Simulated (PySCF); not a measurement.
Spectrum to structure. The calculation used TDDFT CAM-B3LYP/def2-SVPD, vertical, gas phase, core orbitals frozen in the response in PySCF 2.14.0, density-fitted response routines. Geometries: PBE0-D3(BJ)/def2-SVP, one conformer each. Relativistic effects are left out although some hold elements past zinc.

| state | E (eV) | f | main configurations (H = HOMO, L = LUMO) |
| --- | --- | --- | --- |
| S1 | 5.71 | 0.010 | H→L (87%) |
| S2 | 6.38 | 0.0058 | H-2→L (86%) |
| S3 | 6.63 | 0.0059 | H→L+1 (24%), H-3→L (21%), H-1→L (19%) |
| S4 | 6.68 | 0.043 | H-1→L (34%), H→L+2 (22%), H→L+1 (20%) |
| S5 | 6.77 | 0.101 | H→L+1 (27%), H-5→L (15%), H-1→L (14%) |
| S6 | 6.81 | 0.321 | H→L+2 (42%), H→L+1 (15%), H-1→L (14%) |
| S7 | 7.08 | 0.018 | H-3→L (14%), H-6→L+1 (11%), H-6→L (11%) |
| S8 | 7.16 | 0.0090 | H→L+3 (19%), H-3→L+1 (9%), H-2→L+1 (8%) |
| S9 | 7.17 | 0.019 | H→L+3 (46%), H-6→L (9%) |
| S10 | 7.36 | 0.037 | H-1→L+1 (32%), H→L+4 (28%), H-1→L+2 (14%) |

Triplets computed (Tamm–Dancoff): 5.27, 5.58, 5.89, 5.94 eV.

Question: Which candidate is it?
A. `C1C(C1)[SiH2]N=C`
B. `N#C[Si@H](Br)[GeH2][GeH3]`
C. `CC[SiH](N)N`

Answer: B. Its S1 lies at 5.71 eV; the nearest of the others has S1 at 6.53 eV. S1 is HOMO→LUMO (87%). Löwdin shares by element: HOMO germanium 40%, bromine 22%, silicon 18% (atoms not listed hold the other 20%); LUMO silicon 26%, bromine 24%, carbon 16%, nitrogen 14% (atoms not listed hold the other 21%). At the same level the other candidates give, for their lowest levels:
- `C=N[SiH2]C1CC1`: 4.10 eV (f 0.000); 6.74 eV (f 0.007); 7.34 eV (f 0.180); 7.38 eV (f 0.027); 7.51 eV (f 0.008); HOMO -8.44, LUMO 0.34 eV
- `CC[SiH](N)N`: 6.53 eV (f 0.046); 6.64 eV (f 0.032); 7.37 eV (f 0.003); 7.55 eV (f 0.006); 7.73 eV (f 0.050); HOMO -8.42, LUMO 1.23 eV

Shape of the structure used: `[N:1]#[C:2][Si@H:3]([Br:4])[GeH2:5][GeH3:6]`: C2–Si3–Ge5–Ge6 55°.

Run times: 3 timed runs behind this (TDDFT CAM-B3LYP/def2-SVPD; inputs of 12 to 15 atoms) took 59 s to 8.8 min of wall time each, on one thread (processor not recorded).
